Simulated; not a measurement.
The numbers below are computed, except where a source is named.
All-electron atom: F I in [He] 2s2 2p5 (the NIST ground configuration). Code: a radial shooting solver on a logarithmic mesh with Libxc functionals. Model: scalar-relativistic Kohn-Sham, BP86, spin-polarised, spherical densities, finite nucleus; open shells are filled with parallel spins first; Fermi nuclear charge, rms radius 2.8976 fm.

Local quantities along the radius. ELF = 1/(1 + alpha^2) is the electron localisation function; alpha = (tau - tau_W)/tau_unif compares the Pauli kinetic energy density with that of the uniform gas (summed over spins); r v_xc is r times the local exchange-correlation potential of spin up (hartree bohr); s = |grad rho|/(2 (3 pi^2)^(1/3) rho^(4/3)) is the reduced gradient; 4 pi r^2 rho is in e/bohr. tau is taken from the large components.

| r (bohr) | ELF | alpha | r v_xc | s | 4 pi r^2 rho |
|---|---|---|---|---|---|
| 0.009485 | 1.000 | 0.004527 | -0.1053 | 0.4114 | 0.4343 |
| 0.01052 | 1.000 | 0.004638 | -0.1124 | 0.4129 | 0.5245 |
| 0.01177 | 1.000 | 0.004776 | -0.1208 | 0.4150 | 0.6413 |
| 0.01306 | 1.000 | 0.004925 | -0.1293 | 0.4174 | 0.7711 |
| 0.01449 | 1.000 | 0.005097 | -0.1387 | 0.4202 | 0.9248 |
| 0.01608 | 1.000 | 0.005297 | -0.1488 | 0.4234 | 1.106 |
| 0.01784 | 1.000 | 0.005528 | -0.1599 | 0.4272 | 1.319 |
| 0.01996 | 1.000 | 0.005821 | -0.1728 | 0.4319 | 1.587 |
| 0.02215 | 1.000 | 0.006142 | -0.1858 | 0.4369 | 1.878 |
| 0.02457 | 1.000 | 0.006521 | -0.1998 | 0.4426 | 2.212 |
| 0.02727 | 1.000 | 0.006970 | -0.2149 | 0.4492 | 2.594 |
| 0.0305 | 1.000 | 0.007552 | -0.2322 | 0.4572 | 3.061 |
| 0.03384 | 1.000 | 0.008207 | -0.2494 | 0.4657 | 3.547 |
| 0.03755 | 1.000 | 0.009004 | -0.2676 | 0.4753 | 4.085 |
| 0.04167 | 1.000 | 0.009983 | -0.2867 | 0.4863 | 4.670 |
| 0.04623 | 1.000 | 0.01120 | -0.3067 | 0.4988 | 5.296 |
| 0.05171 | 1.000 | 0.01286 | -0.3290 | 0.5142 | 6.005 |
| 0.05738 | 1.000 | 0.01484 | -0.3503 | 0.5306 | 6.681 |
| 0.06367 | 1.000 | 0.01740 | -0.3718 | 0.5493 | 7.352 |
| 0.07065 | 1.000 | 0.02078 | -0.3934 | 0.5708 | 7.994 |
| 0.07902 | 0.999 | 0.02571 | -0.4163 | 0.5974 | 8.621 |
| 0.08768 | 0.999 | 0.03206 | -0.4368 | 0.6260 | 9.108 |
| 0.09729 | 0.998 | 0.04095 | -0.4560 | 0.6590 | 9.471 |
| 0.108 | 0.997 | 0.05369 | -0.4735 | 0.6970 | 9.677 |
| 0.1198 | 0.995 | 0.07243 | -0.4886 | 0.7406 | 9.701 |
| 0.134 | 0.989 | 0.1034 | -0.5017 | 0.7946 | 9.506 |
| 0.1487 | 0.978 | 0.1487 | -0.5102 | 0.8515 | 9.119 |
| 0.165 | 0.954 | 0.2206 | -0.5150 | 0.9141 | 8.552 |
| 0.183 | 0.898 | 0.3366 | -0.5157 | 0.9799 | 7.839 |
| 0.2047 | 0.772 | 0.5427 | -0.5123 | 1.047 | 6.974 |
| 0.2272 | 0.581 | 0.8496 | -0.5056 | 1.093 | 6.154 |
| 0.2521 | 0.372 | 1.299 | -0.4962 | 1.102 | 5.396 |
| 0.2797 | 0.224 | 1.860 | -0.4847 | 1.048 | 4.775 |
| 0.3104 | 0.151 | 2.367 | -0.4740 | 0.9158 | 4.349 |
| 0.3471 | 0.133 | 2.552 | -0.4776 | 0.7088 | 4.149 |
| 0.3852 | 0.162 | 2.277 | -0.5117 | 0.5168 | 4.208 |
| 0.4274 | 0.243 | 1.767 | -0.5682 | 0.3812 | 4.470 |
| 0.4742 | 0.380 | 1.276 | -0.6271 | 0.3180 | 4.872 |
| 0.5304 | 0.553 | 0.8982 | -0.6847 | 0.3133 | 5.368 |
| 0.5886 | 0.684 | 0.6800 | -0.7321 | 0.3445 | 5.790 |
| 0.6531 | 0.768 | 0.5494 | -0.7726 | 0.3935 | 6.090 |
| 0.7247 | 0.817 | 0.4734 | -0.8051 | 0.4519 | 6.206 |
| 0.8041 | 0.843 | 0.4316 | -0.8286 | 0.5166 | 6.104 |
| 0.8994 | 0.855 | 0.4124 | -0.8430 | 0.5931 | 5.751 |
| 0.998 | 0.854 | 0.4131 | -0.8458 | 0.6721 | 5.228 |
| 1.107 | 0.844 | 0.4298 | -0.8384 | 0.7613 | 4.572 |
| 1.229 | 0.823 | 0.4637 | -0.8213 | 0.8644 | 3.843 |
| 1.374 | 0.785 | 0.5231 | -0.7925 | 0.9962 | 3.049 |
| 1.525 | 0.732 | 0.6054 | -0.7571 | 1.144 | 2.359 |
| 1.692 | 0.657 | 0.7233 | -0.7145 | 1.325 | 1.751 |
| 1.878 | 0.558 | 0.8906 | -0.6659 | 1.551 | 1.246 |
| 2.083 | 0.440 | 1.129 | -0.6126 | 1.837 | 0.8485 |
| 2.33 | 0.307 | 1.502 | -0.5510 | 2.239 | 0.5328 |
| 2.586 | 0.198 | 2.014 | -0.4900 | 2.736 | 0.3286 |
| 2.869 | 0.115 | 2.777 | -0.4241 | 3.404 | 0.1922 |
| 3.183 | 0.060 | 3.946 | -0.3528 | 4.321 | 0.1061 |
| 3.561 | 0.027 | 5.974 | -0.2765 | 5.714 | 0.05215 |
| 3.951 | 0.012 | 9.115 | -0.2248 | 7.566 | 0.02518 |
| 4.384 | 0.005 | 14.47 | -0.2070 | 10.26 | 0.01133 |

On this mesh the ELF has minima near r = 0.35 bohr, which separate the shells, and maxima near 0.90 (0.85).

The calculation behind this took 0.19 s (wall time) on one thread of Intel Xeon Platinum 8259CL. The host was shared with other jobs, which can slow a run.
